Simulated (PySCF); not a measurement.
The aim was a calculation of CH6ClNSi (SMILES CN[SiH2]Cl), singlet, at a GFN2-xTB geometry with HF/6-31G, IEF-PCM(water) (PySCF).

Input for PySCF:
```python
from pyscf import gto, scf, solvent

mol = gto.Mole()
mol.atom = '''
    Si    0.246306   -0.598643   -0.250509
    Cl    1.689676    0.538723    0.574088
    N    -1.188377    0.313626   -0.060902
    C    -2.483069   -0.105519   -0.540941
    H     0.488070   -0.755891   -1.682176
    H     0.281350   -1.899613    0.426153
    H    -1.259974    0.964214    0.707673
    H    -3.086254    0.764884   -0.804305
    H    -2.348372   -0.717646   -1.429317
    H    -3.030532   -0.695513    0.201564
'''
mol.basis = '6-31g'
mol.charge = 0
mol.spin = 0
mol.verbose = 3
mol.build()

mf = scf.RHF(mol)
mf.PCM()
mf.kernel()
```

The log (banner, timings and long lists left out):

```
converged SCF energy = -844.139493326892
```

Question: Find the mistake and give the fix.

Answer: mf.PCM() returns a new object, which wasn't kept. The run ends without an error, but with the wrong result: -844.13949 Eh against -844.14736 Eh for the correct input (4.94 kcal/mol). Mend: mf = mf.PCM().
```diff
 mf = scf.RHF(mol)
-mf.PCM()
+mf = mf.PCM()
+mf.with_solvent.method = 'IEF-PCM'
+mf.with_solvent.eps = 78.3553
 mf.kernel()
```
